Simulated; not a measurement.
Nudged elastic band run: CuSi₁₆, charge +1

Input:

```yaml
crystal:
  lattice:
    - [0.0, 5.43, 5.43]
    - [5.43, 0.0, 5.43]
    - [5.43, 5.43, 0.0]
  atoms:
    - { symbol: Si, position: [0.01502847, -0.00409575, -0.00379963] }
    - { symbol: Si, position: [0.12881969, 0.12602462, 0.12626316] }
    - { symbol: Si, position: [-0.00794258, 0.01344157, 0.49881494] }
    - { symbol: Si, position: [0.12712768, 0.12767945, 0.62375051] }
    - { symbol: Si, position: [-0.0078756, 0.49863651, 0.01353986] }
    - { symbol: Si, position: [0.12727432, 0.62337367, 0.12791189] }
    - { symbol: Si, position: [-0.01259456, 0.50016202, 0.50034987] }
    - { symbol: Si, position: [0.08575758, 0.63955173, 0.63974754] }
    - { symbol: Si, position: [0.50135695, 0.00555578, 0.00541764] }
    - { symbol: Si, position: [0.64396621, 0.12099881, 0.12147539] }
    - { symbol: Si, position: [0.49913415, 0.00153595, 0.49264787] }
    - { symbol: Si, position: [0.61810095, 0.14223233, 0.62285198] }
    - { symbol: Si, position: [0.49933318, 0.49229131, 0.00155458] }
    - { symbol: Si, position: [0.61820089, 0.62277058, 0.14195597] }
    - { symbol: Si, position: [0.45746242, 0.51012817, 0.50974091] }
    - { symbol: Si, position: [0.61305644, 0.61762883, 0.61798253] }
    - { symbol: Cu, position: [0.66158481, 0.77702971, 0.77676348] }
total_charge: 1
basis:
  ecutwfc: 420.0
kpoints:
  mp_grid: { grid: [2, 2, 2] }
hamiltonian:
  xc: pbe
  pseudopotentials: { kind: paw, paw: { folder: soft_1 } }
scf:
  occupations: { method: gaussian, width: 0.05 }
  lower_state_search: "off"
neb:
  images: 5
  f_tol: 0.03
  initial_path: linear
  max_iterations: 57
  final_atoms:
    - { symbol: Si, position: [-0.02668728, 0.01122537, 0.00789211] }
    - { symbol: Si, position: [0.1172091, 0.12496594, 0.13387687] }
    - { symbol: Si, position: [0.01054325, -0.02015122, 0.50520825] }
    - { symbol: Si, position: [0.11774691, 0.1255962, 0.62331105] }
    - { symbol: Si, position: [0.00228373, 0.49721441, 0.00272636] }
    - { symbol: Si, position: [0.11247125, 0.63709903, 0.12507547] }
    - { symbol: Si, position: [0.00246853, 0.4976841, 0.49757895] }
    - { symbol: Si, position: [0.13154752, 0.60862384, 0.63003048] }
    - { symbol: Si, position: [0.5067661, 0.00639597, 0.00281987] }
    - { symbol: Si, position: [0.60214837, 0.16724396, 0.1145074] }
    - { symbol: Si, position: [0.50785134, 0.00613605, 0.48251596] }
    - { symbol: Si, position: [0.6366648, 0.12315302, 0.61951103] }
    - { symbol: Si, position: [0.48909213, 0.53884296, -0.01411023] }
    - { symbol: Si, position: [0.62820505, 0.63268573, 0.12651953] }
    - { symbol: Si, position: [0.50548634, 0.49586385, 0.49915455] }
    - { symbol: Si, position: [0.62842438, 0.6323887, 0.6122058] }
    - { symbol: Cu, position: [0.3385854, 0.96766721, 0.84602913] }
  order_check: true
```

Launched with:

```bash
$ dft run input.yaml --threads 1 --pin off --max-ram 3072MiB --backend cpu --events-out ev --progress --plain --runs-dir out
```

Output, in part (warnings, iteration lines):

```
NEB end point (image 0): max|allowed force component| = 8.752e-3 eV/Å (the criterion of neb.relax_end_points is 1.000e-2)
NEB end point (image 6): max|allowed force component| = 1.739e-2 eV/Å (the criterion of neb.relax_end_points is 1.000e-2)
NEB iter   1: max|band force component| = 2.351e0 eV/Å  barrier→ = 0.5152 eV  barrier← = 0.5148 eV  Δτ_max = 0.0916 Å  (64 SCF iters)
NEB iter   2: max|band force component| = 1.403e0 eV/Å  barrier→ = 0.1981 eV  barrier← = 0.1977 eV  Δτ_max = 0.1316 Å  (40 SCF iters)
NEB iter   3: max|band force component| = 4.401e-1 eV/Å  barrier→ = 0.0537 eV  barrier← = 0.0533 eV  CI = image 2  Δτ_max = 0.0941 Å  (38 SCF iters)
NEB iter   4: max|band force component| = 1.889e-1 eV/Å  barrier→ = 0.0475 eV  barrier← = 0.0471 eV  CI = image 2  Δτ_max = 0.0930 Å  (32 SCF iters)
NEB iter   5: max|band force component| = 5.649e-2 eV/Å  barrier→ = 0.0474 eV  barrier← = 0.0471 eV  CI = image 2  Δτ_max = 0.0327 Å  (33 SCF iters)
NEB iter   6: max|band force component| = 3.219e-2 eV/Å  barrier→ = 0.0470 eV  barrier← = 0.0467 eV  CI = image 2  Δτ_max = 0.0094 Å  (30 SCF iters)
NEB iter   7: max|band force component| = 2.470e-2 eV/Å  barrier→ = 0.0469 eV  barrier← = 0.0466 eV  CI = image 2  CI's point: of a kind that is not told: the force calls were inconclusive, a negative curvature could not be distinguished from the path's own, the only one lies far off the path, or fixed occupations may fill a level only in part  Δτ_max = 0.0000 Å  (298 SCF iters)
```

The run converged. Beside the main top the profile has a ripple of under 15 meV (maxima at images 2, 5), which may be a very shallow well or noise. By the program's own check the climbing image is of a kind that is not told: the force calls were inconclusive, a negative curvature could not be distinguished from the path's own, the only one lies far off the path, or fixed occupations may fill a level only in part (lowest curvatures found: -0.58 and 0.84 eV/Å²). Limits of this set-up: coarse k mesh, charged cell in a uniform background, uncorrected.

Final band (atoms are numbered from 1 in the order of the input):

| image | path coordinate (Å) | energy (eV) | Si8–Cu17 (Å) | Si1–Cu17 (Å) | Si2–Cu17 (Å) |
| --- | --- | --- | --- | --- | --- |
| 0 | 0.00 | 0.000 | 2.66 | 4.05 | 4.05 |
| 1 | 0.34 | 0.021 | 2.95 | 3.67 | 3.78 |
| 2 | 0.68 | 0.047 | 3.30 | 3.31 | 3.52 |
| 3 | 1.14 | 0.009 | 3.81 | 2.83 | 3.19 |
| 4 | 1.60 | 0.013 | 4.30 | 2.54 | 2.89 |
| 5 | 2.07 | 0.019 | 4.38 | 2.39 | 2.64 |
| 6 | 2.53 | 0.000 | 4.02 | 2.35 | 2.47 |

Run time: 9.7 min on 1 thread of Arm Neoverse V1, on a shared host, peak memory 0.93 GiB.
